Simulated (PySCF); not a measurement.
Input of a driver script around PySCF for `O=C=CC(F)(F)Cl`, coordinates in Å (PBE0-D3(BJ)/def2-SVP geometry):
```
{"job": {"kind": "eom", "basis": "aug-cc-pVDZ", "nee": 0}, "charge": 0, "multiplicity": 1}
O      2.550706    -0.727490    -0.262282
C      1.564458    -0.166479    -0.050128
C      0.443315     0.485658     0.202755
C     -0.874940    -0.092087    -0.160808
F     -1.579028     0.735704    -0.937841
F     -0.713829    -1.240540    -0.830632
Cl    -1.875257    -0.424416     1.286451
H      0.495608     1.445673     0.718113
```

What does the run print?

```
E(HF) = -847.4436694399
E(MP2) = -848.5787043418
E(CCSD) = -848.6016252179
T1 diagnostic = 0.0151

EOM-IP-CCSD (eV)   Koopmans (eV)
  10.0666      10.7683
  12.1865      13.2236
  12.3359      13.3389
  13.5680      15.1372
  15.2537      16.6525
  15.3749      18.2074
  16.0928      18.0057
  16.2810      18.4922
```

Computed with CCSD and EOM-CCSD/aug-cc-pVDZ in PySCF, restricted Hartree–Fock reference, 11 core orbitals frozen, non-relativistic, gas phase, PBE0-D3(BJ)/def2-SVP geometry. Each EOM-IP line stands beside −ε of the orbital with the largest one-hole amplitude.

What correlation energies follow, and how does the T1 diagnostic stand?

MP2 -1.13503 Eh, CCSD -1.15796 Eh; CCSD lies 22.9 mEh below MP2. T1 = 0.0151, below the customary warning level of 0.02.

Which orbital leads each EOM-IP root, and how large is the one-hole share of its vector?

10.07 eV: HOMO, one-hole share 0.96; 12.19 eV: HOMO-1, one-hole share 0.95; 12.34 eV: HOMO-2, one-hole share 0.95; 13.57 eV: HOMO-3, one-hole share 0.95; 15.25 eV: HOMO-4, one-hole share 0.94; 15.37 eV: HOMO-6, one-hole share 0.94; 16.09 eV: HOMO-5, one-hole share 0.93; 16.28 eV: HOMO-7, one-hole share 0.90.

Time: 15 min of wall time. Hardware: an Arm Neoverse V1 with one thread (shared host).

Conformer computed: `[O:1]=[C:2]=[CH:3][C:4]([F:5])([F:6])[Cl:7]`: C2–C3–C4–F5 -125°.
